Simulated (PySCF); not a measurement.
Ga(Cp) (C5H5Ga), SMILES [Ga+].c1cc[cH-]c1 (of its parts, which are bonded in the computed structure), neutral, multiplicity 1. Geometry optimised at PBE-D3(BJ)/def2-SVP. The isomer is the one that the SMILES or the coordinates give; other isomers of the formula were not compared.

All values below come from PBE-D3(BJ)/def2-SVP (PySCF).

Harmonic wavenumbers (cm⁻¹): 182, 201, 201, 570, 570, 774, 774, 777, 816, 816, 872, 872, 998, 998, 1040, 1040, 1123, 1230, 1379, 1379, 1429, 1429, 3160, 3160, 3175, 3175, 3186. Rotational constants (GHz): 4.372, 2.371, 2.371; symmetry number 5.

Q: Work out the zero-point energy and the ideal-gas rigid-rotor harmonic-oscillator thermochemistry at 298.15 K and 1 atm.

A: ZPE = ½ Σ hcν = ½ × 35327 cm⁻¹ = 50.50 kcal/mol. H − E(el) = 54.62 kcal/mol. Entropy in cal/(mol K): translation 40.61, rotation 23.77, vibration 9.47, total 73.85. G − E(el) = 32.61 kcal/mol. Cp = 22.38 cal/(mol K).
